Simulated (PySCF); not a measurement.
Heteroatom series: isoheterole (benzo[c]). Isolated molecules, 0 K electronic values unless said otherwise. Strings in code marks are SMILES.

The four lowest singlet excitations (Tamm–Dancoff). Level of theory: PySCF 2.14.0 with PBE-D3(BJ)/def2-TZVP // PBE-D3(BJ)/def2-SVP. Excitations are Tamm–Dancoff values on a coarser integration grid. The basis has no diffuse functions, so Rydberg states are missing or too high.

| state | energy (eV) | wavelength (nm) | oscillator strength |
|---|---|---|---|
| S1 | 2.68 | 462 | 0.072 |
| S2 | 3.77 | 329 | 0.000 |
| S3 | 3.99 | 311 | 0.001 |
| S4 | 4.20 | 295 | 0.005 |

**Question.** Name which member gives these states.
(A) `O=S1C=c2ccccc2=C1`
(B) `[CH]1=c2ccccc2=[CH][SnH2]1`
(C) `c1ccc2c[se]cc2c1`
(D) `c1ccc2cocc2c1`

**Answer.** B, `[CH]1=c2ccccc2=[CH][SnH2]1`
